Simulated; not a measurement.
A set of 12 reactions (substitution), with CCSD(T)/CBS values in kJ/mol:

| reaction | ΔE |
| --- | --- |
| `CC(C)[O][Mg][F]` + `[OH][Zr]([OH])([OH])[Cl]` → `CC(C)[O][Zr]([OH])([OH])[Cl]` + `[OH][Mg][F]` | -15.5 |
| `C=CC([SiH3])S` + H–F → `C=CC(F)S` + SiH₄ | 74.0 |
| `[CH3][Ge]([F])([Cl])[C]#N` + `CNCF` → `CN(C#N)CF` + `[CH3][GeH]([F])[Cl]` | 60.2 |
| `C[N](C)[AlH][OH]` + `C[Si]S` → `C[Si]SC` + `C[NH][AlH][OH]` | -21.4 |
| `CCN(C)[SiH3]` + `[NH2][GeH2][F]` → `C[NH][GeH2][F]` + `CCN[SiH3]` | 9.5 |
| `C=CC([SiH3])S` + `O[SiH3]` → `[SiH3]OC([SiH3])S` + `C=C` | 62.6 |
| `CCN(C)[SiH3]` + `C[SiH](O)F` → `CCO[SiH](C)F` + `CN[SiH3]` | 21.2 |
| `FC(F)=CC(F)(F)F` + H–F → `FC=C(F)F` + `FC(F)F` | 83.4 |
| `C[SiH](C)[SiH2]F` + `O[SiH]([SiH3])Cl` → `CO[SiH]([SiH3])Cl` + `C[SiH2][SiH2]F` | 93.7 |
| `C[N](C)[AlH][OH]` + `[CH3][Ge]([NH2])([OH])[F]` → `C[O][Ge]([CH3])([NH2])[F]` + `C[NH][AlH][OH]` | 26.8 |
| `CCCc1ccccc1` + `O[SiH](F)S` → `CO[SiH](F)S` + `CCc1ccccc1` | 61.9 |
| `N=C(Cl)[SiH2]O` + NH₃ → `N=C(N)Cl` + `O[SiH3]` | 24.7 |

Calculated with an electronic-structure code (gas phase, PBE0-D4/def2-TZVP geometries, no zero-point term in ΔE). CBS: MP2 limit from def2 TZ/QZ plus the TZ coupled-cluster correction, frozen cores. This one scheme is used for every species. Functionals use def2-TZVPP. B3LYP here is the variant with VWN-RPA as its local correlation; programs differ in this. def2 core potentials past Kr. For Ge, Mg, Zr outer-core shells are correlated without core-valence functions, which leaves a few kJ/mol of doubt a bond. Scalar relativity is left out up to krypton. One conformer a species, not always the lowest.

(1) Give the mean, mean absolute and largest difference (level minus CCSD(T)/CBS, kJ/mol) for: PBE-D4, r2SCAN-D4, B3LYP-D4, ωB97X-V, ωB97M-V, B2PLYP, PBE, r2SCAN, B3LYP, MP2/def2-TZVPP, SCS-MP2/def2-TZVPP, MP2/def2-QZVPP, SCS-MP2/def2-QZVPP, MP2/CBS(def2). (Best estimate.)

The largest T1 diagnostic in the set is 0.016, for `[OH][Zr]([OH])([OH])[Cl]` (customary mark 0.02).

CCSD(T)/CBS is a level of theory with its own doubt, and the functionals carry their triple-zeta basis error, so these figures describe this set and don't rank the functionals.

Answers

(1) The program gave:
```json
{"level": "PBE-D4", "mean": "-5.9", "mean absolute": "6.1", "largest": "-18.9"}
{"level": "r2SCAN-D4", "mean": "-5.4", "mean absolute": "5.7", "largest": "-18.5"}
{"level": "B3LYP-D4", "mean": "-7.6", "mean absolute": "7.8", "largest": "-16.7"}
{"level": "ωB97X-V", "mean": "-6.6", "mean absolute": "7.3", "largest": "-20.4"}
{"level": "ωB97M-V", "mean": "-3.8", "mean absolute": "4.6", "largest": "-15.0"}
{"level": "B2PLYP", "mean": "-6.2", "mean absolute": "6.3", "largest": "-17.2"}
{"level": "PBE", "mean": "-8.1", "mean absolute": "8.6", "largest": "-22.0"}
{"level": "r2SCAN", "mean": "-6.0", "mean absolute": "6.4", "largest": "-20.7"}
{"level": "B3LYP", "mean": "-11.0", "mean absolute": "11.6", "largest": "-29.6"}
{"level": "MP2/def2-TZVPP", "mean": "3.1", "mean absolute": "5.0", "largest": "8.9"}
{"level": "SCS-MP2/def2-TZVPP", "mean": "-1.4", "mean absolute": "3.1", "largest": "-6.6"}
{"level": "MP2/def2-QZVPP", "mean": "3.8", "mean absolute": "5.4", "largest": "13.0"}
{"level": "SCS-MP2/def2-QZVPP", "mean": "-0.6", "mean absolute": "1.8", "largest": "-5.0"}
{"level": "MP2/CBS(def2)", "mean": "4.4", "mean absolute": "5.9", "largest": "15.6"}
```

Wall-clock times of runs on species here (2 to 21 atoms): PBE-D4/def2-TZVPP single point (42 runs), 0.2 to 9.5 s each on 2 to 4 threads, plus one NVIDIA H100 GPU for 5 of the runs; B3LYP-D4/def2-TZVPP single point (42 runs), 0.25 to 15 s each on 2 to 4 threads, plus one NVIDIA H100 GPU for 5 of the runs; wB97X-V/def2-TZVPP single point (42 runs), 0.4 to 18 s each on 2 to 4 threads, plus one NVIDIA H100 GPU for 5 of the runs; CCSD(T)/def2-QZVPP single point (8 runs), 0.75 to 44 s each on 2 to 4 threads, plus one NVIDIA H100 GPU for 3 of the runs; PBE0-D4/def2-TZVP relaxation (42 runs), 0.76 s to 3 min each on 2 to 4 threads, plus one NVIDIA H100 GPU for 6 of the runs; PBE0-D4/def2-TZVP vibrational analysis (33 runs), 1.2 s to 6.3 min each on 2 to 4 threads. They ran on various AMD EPYC, Arm Neoverse and Intel Xeon processors (where recorded). Some hosts and some GPUs were shared, and the program was a development build.
